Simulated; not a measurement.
All-electron atom: Rh3+ in [Kr] 4d5 5p1 (not the ground configuration).

Method: scalar-relativistic Kohn-Sham, r2SCAN, spin-polarised, spherical densities, finite nucleus; open shells are filled with parallel spins first (spin-orbit coupling, left out, can overturn this in heavy ions); meta-GGA in the generalised Kohn-Sham scheme; Fermi nuclear charge, rms radius 4.4945 fm; computed with a radial shooting solver on a logarithmic mesh with Libxc functionals.

Energy parts (hartree):
total: -4782.11290
kinetic: 4952.93186
electron-nucleus: -11477.33134
Hartree: 1880.07600
exchange-correlation: -137.78942

Orbitals (lengths in bohr, moments of r in powers of bohr):
\begin{tabular}{lrrr}
orbital & occ. & eigenvalue (hartree) & <r^2> \\ \hline
1s up & 1 & -849.9803 & 0.001439 \\
1s down & 1 & -849.9797 & 0.001439 \\
2s up & 1 & -125.1263 & 0.02373 \\
2s down & 1 & -125.0751 & 0.02372 \\
2p up & 3 & -112.2010 & 0.01870 \\
2p down & 3 & -112.1626 & 0.01870 \\
3s up & 1 & -23.88653 & 0.1738 \\
3s down & 1 & -23.87181 & 0.1738 \\
3p up & 3 & -19.60499 & 0.1766 \\
3p down & 3 & -19.58430 & 0.1765 \\
3d up & 5 & -12.78495 & 0.1638 \\
3d down & 5 & -12.74370 & 0.1636 \\
4s up & 1 & -4.75555 & 1.067 \\
4s down & 1 & -4.55070 & 1.057 \\
4p up & 3 & -3.52525 & 1.273 \\
4p down & 3 & -3.30777 & 1.259 \\
4d up & 5 & -1.72781 & 2.024 \\
4d down & 0 & -1.48790 & 2.013 \\
5p up & 1 & -0.93115 & 8.412 \\
\end{tabular}

The highest occupied level is 5p up at -25.338 eV. The configuration is held as typed, so some empty levels lie below it. The spin density at the nucleus is -5.337 e/bohr^3 (1s -0.125, 2s -2.789, 3s 2.373, 4s -4.795). The electron density at the nucleus is 1.237e+05 e/bohr^3 (large components only).

Timing: the calculation behind this took 0.24 s (wall time) on one thread (processor not recorded).
